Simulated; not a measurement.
Born–Oppenheimer molecular dynamics of CH6AlF2N (11 atoms, charge 0, multiplicity 1). It starts from a rough guess of a transition structure, not a stationary point.

Level of theory: UKS PBE0/STO-3G.

* ensemble: NVE (velocity Verlet)
* time step: 0.5 fs
* steps asked: 150
* starting velocities drawn for: 1000 K
* seed: 626301

Frames 5 fs apart, positions in Å, forces in eV/Å.

Velocities at 5.0 fs (Å/ps):

```
Al -4.96 9.25 3.28
C 2.28 0.24 -1.82
F 1.37 -2.08 2.90
F 5.93 -1.48 -1.93
H -0.20 58.20 2.34
N 1.54 -12.12 1.62
H -41.66 -53.03 22.42
H 2.51 -4.73 -53.73
H -12.02 2.03 -13.70
H -0.15 9.50 -16.00
H -1.85 -26.92 -48.35
```

```xyz
11
Properties=species:S:1:pos:R:3:forces:R:3 time_fs=5.0 energy_less_start_eV=0.039 T=970
Al -0.810 -0.711 -0.689 2.93 2.74 -1.43
C 1.024 -0.530 0.674 -0.22 0.28 0.26
F -0.341 -1.192 -2.233 -0.58 0.63 1.63
F -1.965 -1.538 0.054 -0.79 -0.32 0.57
H 0.246 0.646 0.255 -0.05 1.10 0.11
N -0.615 1.412 -0.269 -0.47 -1.16 -1.86
H 2.022 0.037 0.863 -2.23 -0.63 -0.23
H 0.537 -0.770 1.661 1.11 0.09 -0.68
H 1.423 -1.484 0.262 -0.47 0.22 0.12
H -0.257 2.171 -1.010 -0.82 -2.18 1.78
H -1.453 1.901 0.223 1.59 -0.77 -0.27
11
Properties=species:S:1:pos:R:3:forces:R:3 time_fs=10.0 energy_less_start_eV=-0.266 T=1231
Al -0.818 -0.654 -0.679 4.73 1.18 -0.63
C 1.011 -0.538 0.641 -2.89 -1.06 -0.63
F -0.339 -1.197 -2.208 -0.83 0.95 1.58
F -1.941 -1.547 0.048 -0.89 -0.05 0.45
H 0.230 0.991 0.303 0.02 -0.72 0.72
N -0.604 1.341 -0.286 -2.76 -3.13 0.63
H 1.921 -0.079 1.003 0.44 0.97 -0.54
H 0.534 -0.858 1.566 -0.07 -0.28 0.49
H 1.335 -1.474 0.200 0.69 -0.59 -0.08
H -0.311 1.998 -0.942 1.56 2.50 -3.29
H -1.458 1.778 0.102 -0.01 0.24 1.30
11
Properties=species:S:1:pos:R:3:forces:R:3 time_fs=15.0 energy_less_start_eV=-0.391 T=1341
Al -0.786 -0.588 -0.674 3.45 -2.50 1.22
C 0.947 -0.573 0.596 -0.14 -2.80 1.33
F -0.346 -1.191 -2.163 -0.60 0.93 0.60
F -1.928 -1.556 0.047 0.12 1.07 -0.35
H 0.173 1.224 0.437 -0.79 -0.76 -1.52
N -0.621 1.247 -0.316 0.58 4.48 -0.99
H 1.881 0.005 1.001 -1.98 -0.50 -1.59
H 0.530 -0.987 1.575 0.43 0.54 -1.02
H 1.367 -1.525 0.154 0.37 0.93 0.58
H -0.243 1.949 -1.137 -1.50 -1.81 2.49
H -1.427 1.707 0.203 0.05 0.43 -0.75
11
Properties=species:S:1:pos:R:3:forces:R:3 time_fs=20.0 energy_less_start_eV=-0.987 T=1851
Al -0.725 -0.545 -0.657 0.87 -6.10 2.59
C 0.866 -0.662 0.558 -0.45 -1.20 -1.19
F -0.361 -1.174 -2.112 -0.14 0.61 -1.01
F -1.913 -1.552 0.043 0.72 1.85 -0.83
H 0.066 1.276 0.360 2.05 -0.40 0.79
N -0.647 1.208 -0.351 -3.74 2.22 3.15
H 1.577 0.146 0.714 -0.10 0.66 0.25
H 0.573 -1.060 1.514 -0.23 0.22 1.02
H 1.507 -1.449 0.194 0.49 -0.63 -0.48
H -0.356 1.755 -1.103 1.17 2.79 -3.33
H -1.401 1.727 0.170 -0.64 -0.03 -0.96
11
Properties=species:S:1:pos:R:3:forces:R:3 time_fs=25.0 energy_less_start_eV=-0.786 T=1682
Al -0.656 -0.552 -0.621 -2.96 -5.78 1.25
C 0.784 -0.777 0.503 4.43 1.66 1.99
F -0.378 -1.149 -2.073 0.25 0.22 -2.32
F -1.890 -1.526 0.028 0.46 1.67 -0.61
H 0.190 1.247 0.279 -1.93 0.75 -0.70
N -0.704 1.231 -0.364 1.82 4.39 -2.54
H 1.279 0.343 0.502 -0.47 -2.79 0.97
H 0.571 -1.071 1.585 0.36 0.75 -1.45
H 1.681 -1.403 0.189 -1.37 0.60 0.28
H -0.408 1.808 -1.282 -0.62 -1.50 2.37
H -1.525 1.776 -0.020 0.03 0.02 0.73
11
Properties=species:S:1:pos:R:3:forces:R:3 time_fs=30.0 energy_less_start_eV=-0.658 T=1570
Al -0.612 -0.611 -0.573 -3.88 -3.09 -0.76
C 0.773 -0.868 0.476 1.17 -0.11 2.59
F -0.392 -1.120 -2.062 0.30 0.31 -2.53
F -1.863 -1.479 0.006 -1.23 0.55 0.23
H 0.064 1.390 0.169 1.34 1.33 2.11
N -0.755 1.313 -0.400 -2.28 -0.75 -1.55
H 0.945 0.141 0.479 2.58 3.53 0.34
H 0.609 -0.972 1.525 -0.38 -1.23 0.97
H 1.673 -1.313 0.198 1.68 -1.26 -0.62
H -0.498 1.736 -1.288 0.26 0.75 -1.39
H -1.621 1.803 -0.083 0.44 -0.03 0.61
11
Properties=species:S:1:pos:R:3:forces:R:3 time_fs=35.0 energy_less_start_eV=-1.075 T=1929
Al -0.598 -0.695 -0.532 0.03 0.87 -2.90
C 0.813 -0.935 0.499 5.10 4.08 2.99
F -0.402 -1.088 -2.082 0.16 0.50 -1.42
F -1.853 -1.426 -0.012 -4.14 -1.35 1.63
H -0.053 1.765 0.271 -1.32 -0.91 -2.27
N -0.816 1.391 -0.455 1.95 0.16 1.84
H 1.082 0.248 0.558 0.26 -3.06 0.18
H 0.600 -1.109 1.585 0.50 -0.64 -1.00
H 1.802 -1.387 0.150 -1.76 0.26 0.80
H -0.572 1.785 -1.425 -0.61 0.23 1.30
H -1.670 1.845 -0.024 -0.17 -0.13 -1.15
11
Properties=species:S:1:pos:R:3:forces:R:3 time_fs=40.0 energy_less_start_eV=-1.868 T=2610
Al -0.584 -0.774 -0.515 3.67 2.05 -2.33
C 0.929 -0.938 0.574 -2.11 -2.46 0.41
F -0.411 -1.050 -2.120 0.02 0.42 -0.11
F -1.893 -1.389 -0.010 -4.42 -1.52 1.79
H -0.272 2.063 0.088 1.81 0.54 1.11
N -0.860 1.462 -0.486 -0.86 -0.61 -2.01
H 1.366 -0.037 0.715 1.52 3.80 1.36
H 0.666 -1.419 1.523 0.16 0.51 0.12
H 1.723 -1.508 0.193 1.17 -1.50 -1.14
H -0.748 1.929 -1.455 -0.12 -0.81 0.94
H -1.779 1.851 -0.174 -0.85 -0.43 -0.14
11
Properties=species:S:1:pos:R:3:forces:R:3 time_fs=45.0 energy_less_start_eV=-1.448 T=2250
Al -0.543 -0.836 -0.518 1.36 1.62 -0.03
C 1.048 -0.957 0.657 1.78 -0.98 -0.54
F -0.418 -1.006 -2.160 0.07 0.21 0.71
F -1.984 -1.368 0.012 -0.34 0.06 0.25
H -0.299 2.290 -0.015 -1.66 -1.54 -0.02
N -0.914 1.530 -0.523 -0.49 0.59 0.09
H 1.746 -0.041 1.045 -2.24 -2.82 -1.34
H 0.771 -1.612 1.514 -0.06 1.11 0.26
H 1.706 -1.761 0.114 -0.60 2.30 0.73
H -0.900 1.984 -1.462 0.70 -0.43 -1.30
H -1.969 1.755 -0.372 1.48 -0.12 1.19
11
Properties=species:S:1:pos:R:3:forces:R:3 time_fs=50.0 energy_less_start_eV=-0.849 T=1735
Al -0.489 -0.883 -0.521 -1.19 1.43 1.62
C 1.175 -1.000 0.727 -6.57 -2.67 -1.68
F -0.425 -0.959 -2.191 0.19 0.05 1.32
F -2.080 -1.348 0.038 3.01 0.89 -0.90
H -0.524 2.354 -0.024 0.26 0.29 0.07
N -0.976 1.595 -0.574 1.24 -1.77 -2.64
H 1.823 -0.385 1.190 2.61 3.81 0.90
H 0.842 -1.609 1.574 -0.34 -0.33 -0.13
H 1.669 -1.671 0.105 2.16 -1.61 -1.09
H -0.927 1.897 -1.633 -0.11 -0.36 2.31
H -1.972 1.639 -0.332 -1.26 0.29 0.22
11
Properties=species:S:1:pos:R:3:forces:R:3 time_fs=55.0 energy_less_start_eV=-0.058 T=1056
Al -0.445 -0.918 -0.512 -2.43 1.18 1.37
C 1.228 -1.077 0.768 1.58 0.41 -1.89
F -0.430 -0.912 -2.205 0.28 -0.07 1.93
F -2.140 -1.318 0.053 4.37 0.99 -1.26
H -0.700 2.433 -0.039 0.60 -0.28 -1.01
N -1.034 1.629 -0.638 -0.92 -2.27 4.99
H 2.036 -0.320 1.264 -3.06 -1.26 -1.83
H 0.861 -1.665 1.631 0.51 -0.40 -0.46
H 1.927 -1.706 0.058 -1.47 0.64 2.11
H -0.964 1.820 -1.615 -0.40 1.18 -2.41
H -2.047 1.576 -0.280 0.94 -0.11 -1.55
11
Properties=species:S:1:pos:R:3:forces:R:3 time_fs=60.0 energy_less_start_eV=-0.447 T=1390
Al -0.422 -0.942 -0.490 -2.29 0.50 0.73
C 1.279 -1.156 0.772 -5.46 -2.09 -2.09
F -0.431 -0.866 -2.195 0.31 -0.20 2.27
F -2.146 -1.275 0.052 4.53 0.86 -1.19
H -0.748 2.546 -0.196 -0.98 -1.45 -0.41
N -1.091 1.624 -0.665 1.56 0.17 -1.85
H 1.774 -0.306 1.056 0.96 3.12 1.45
H 0.969 -1.798 1.604 -0.02 0.70 0.43
H 2.016 -1.724 0.312 1.72 -1.57 -1.78
H -1.100 1.903 -1.732 0.08 -0.61 2.00
H -2.110 1.499 -0.470 -0.39 0.56 0.44
```

Of the whole run (75 fs, mean temperature of the second half 1770 K): The conserved energy stayed within 1 meV per atom of its start (net change 0.51 meV per atom), so the integration is sound. The system heated up, since it started high on the potential surface and ran downhill. A run of 0.075 ps of so small a system gives no equilibrium averages. The orbitals stay closed-shell, which can raise the energy where a bond breaks towards radicals; this wasn't checked here. Limits of this set-up: minimal basis.

Time of the run: 8.2 min on 1 thread of Arm Neoverse V1, with other jobs on the host, peak memory 0.13 GiB.
